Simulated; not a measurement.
The numbers below are computed, except where a source is named.
Q: The radon ion Rn76+, 10 electrons, occupied as [He] 2s2 2p4 3s2 (not the ground configuration). Level of theory: scalar-relativistic Kohn-Sham, BP86, spin-polarised, spherical densities, point nucleus; open shells are filled with parallel spins first (spin-orbit coupling, left out, can overturn this in heavy ions) (a radial shooting solver on a logarithmic mesh with Libxc functionals). Some entries of the table are withheld. Estimate them.

orbital  occ.  eigenvalue (eV)  <r> (bohr)  <1/r> (bohr^-1)
1s up       1        -106856.5     0.01501            109.6
1s down     1        -106818.5     0.01500            109.6
2s up       1        -25461.73     0.06192            26.36
2s down     1        -25400.29     0.06198            26.32
2p up       3        -22809.62     0.05640            22.70
2p down     1        -22739.10     0.05648            22.67
3s up       1        -10526.36      0.1482            10.72
3s down     1        -10514.64      0.1484            10.70
3p up       0        -9750.179      0.1471            9.666
3p down     0        -9736.777      0.1473            9.653
3d up       0        -9228.207      0.1295              (1)
3d down     0        -9210.100      0.1298              (2)
4s up       0        -5670.857      0.2742            5.712
4s down     0        -5666.148      0.2744            5.707
4f up       0        -5035.590      0.2295            4.917
4f down     0        -5034.290      0.2296            4.914

A: 
(1) 3d up <1/r> (bohr^-1): 9.082
(2) 3d down <1/r> (bohr^-1): 9.057

Time and hardware: the calculation behind this needed 0.13 s of wall time on one thread (processor not recorded).
